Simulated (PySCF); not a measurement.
C₂H₆AuS (SMILES C[S](C)->[Au+]), charge +1, singlet, at a GFN2-xTB geometry (such geometries of metal compounds can be far from the true shape) (the multiplicity is a formal guess) (core potentials on Au).

Here is a job for PySCF.
```python
from pyscf import gto, scf

mol = gto.M(
    atom='''
Au    0.153382   -0.610630   -0.496982
C    -1.309893    2.220972    0.355712
S    -0.576130    0.798813    1.219814
C     0.944996    1.577753    1.841940
H    -0.606457    2.668655   -0.337522
H    -1.600904    2.941393    1.117057
H    -2.196217    1.878089   -0.168797
H     1.491667    2.070154    1.045380
H     1.555209    0.807976    2.303819
H     0.646994    2.300168    2.598677
''',
    basis='def2-svp',
    ecp={'Au': 'def2-svp'},
    charge=1,
    spin=0,
    verbose=4,
)

mf = scf.RHF(mol)
mf = mf.density_fit(auxbasis='def2-universal-jkfit')
mf.kernel()
```

Task: What is the computed Mulliken (on the basis functions themselves) charges in atom order (DF-HF/def2-SVP in PySCF)?

Result: Au1 0.62, C2 -0.09, S3 -0.16, C4 -0.09, H5 0.11, H6 0.13, H7 0.13, H8 0.11, H9 0.13, H10 0.13

Task: Estimate the total energy that DF-HF/def2-SVP returns for this input.

Result: -16630.0379 eV

Task: Estimate the HOMO-LUMO gap that DF-HF/def2-SVP returns for this input.

Result: 10.47 eV

Task: Predict the HOMO energy from DF-HF/def2-SVP.

Result: -15.21 eV

Task: Predict the nuclear repulsion energy from DF-HF/def2-SVP.

Result: 232.5155 Eh

Task: What number of basis functions does DF-HF/def2-SVP give?

Result: 108
